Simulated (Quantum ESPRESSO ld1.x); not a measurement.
Values are calculated unless marked as measured or tabulated.
Ionisation ladder of californium, from Cf I to Cf XXII. Each ion is in the ground configuration listed by NIST, and IE = E(next ion) - E(this ion). Level of theory: scalar-relativistic Kohn-Sham, revPBE, spin-unpolarised, spherical densities, point nucleus (ld1.x of Quantum ESPRESSO 7.5).

species        configuration  IE, Delta-SCF (eV)  -e(HOMO) (eV)  HOMO  IE, NIST (eV)       kind  error (eV)
Cf I           [Rn] 5f10 7s2               6.486          3.899    7s          6.282       exp.      +0.204
Cf II          [Rn] 5f10 7s1              12.189          9.208    7s           12.0  semi-emp.      +0.189
Cf III             [Rn] 5f10              25.429         18.263    5f           22.4  semi-emp.      +3.029
Cf IV               [Rn] 5f9              40.769         32.794    5f           37.7  semi-emp.      +3.069
Cf V                [Rn] 5f8              57.508         48.877    5f             52     theory      +5.608
Cf VI               [Rn] 5f7              75.435         66.237    5f             75     theory      +0.435
Cf VII              [Rn] 5f6              94.415         84.711    5f             91     theory      +3.415
Cf VIII             [Rn] 5f5              114.35         104.19    5f            113     theory        +1.5
Cf IX               [Rn] 5f4              153.72         124.58    5f            133     theory       +20.7
Cf X            [Hg] 5f7 6p2              142.27         131.78    5f            152     theory        -9.7
Cf XI           [Hg] 5f6 6p2              163.76         152.87    5f            178     theory       -14.2
Cf XII          [Hg] 5f5 6p2              186.06         174.77    5f            201     theory       -14.9
Cf XIII         [Hg] 5f4 6p2              209.11         194.37    6p            225     theory       -15.9
Cf XIV          [Hg] 5f3 6p2              222.07         213.65    6p            247     theory       -24.9
Cf XV           [Hg] 5f3 6p1              239.41         230.87    6p            265     theory       -25.6
Cf XVI              [Hg] 5f3              273.13         260.66    5f            286     theory       -12.9
Cf XVII             [Hg] 5f2              298.54         285.75    5f            310     theory       -11.5
Cf XVIII            [Hg] 5f1              324.59         311.49    5f            334     theory        -9.4
Cf XIX                  [Hg]              374.66         364.43    6s            368     theory        +6.7
Cf XX     [Xe] 4f14 5d10 6s1              395.77         385.39    6s            390     theory        +5.8
Cf XXI        [Xe] 4f14 5d10              543.23         528.07    5d            536     theory        +7.2
Cf XXII        [Xe] 4f14 5d9              574.59         559.25    5d            566     theory        +8.6

Reference values: NIST Atomic Spectra Database (exp. = measured, semi-emp. = semi-empirical, theory = theoretical value adopted there). Errors are taken from the NIST values before rounding. The ionisation energy per charge of the ion left behind rises most, in proportion, at Cf III ([Rn] 5f10), from 6.094 to 8.476 eV. Against the entries that are not theoretical the mean signed error is +6.6 % and the largest +13.5 %. Spin polarisation and multiplet splitting are left out, so open shells lie too high by an amount that depends on their filling. Spin-orbit splitting is averaged out at the scalar-relativistic level. Where the value falls from one ion to the next, the NIST configurations are not the lowest of this model.

Beside tabulated values, note that spin-unpolarised runs miss the spin-polarisation part of the exchange energy of open shells, and scalar-relativistic runs lack spin-orbit coupling.

Run times: 23 timed runs behind this took 0.72 to 1 s of wall time each (median 0.89 s), on one thread of Intel Xeon at 2.6 GHz. The hosts were shared, so the times are rough.
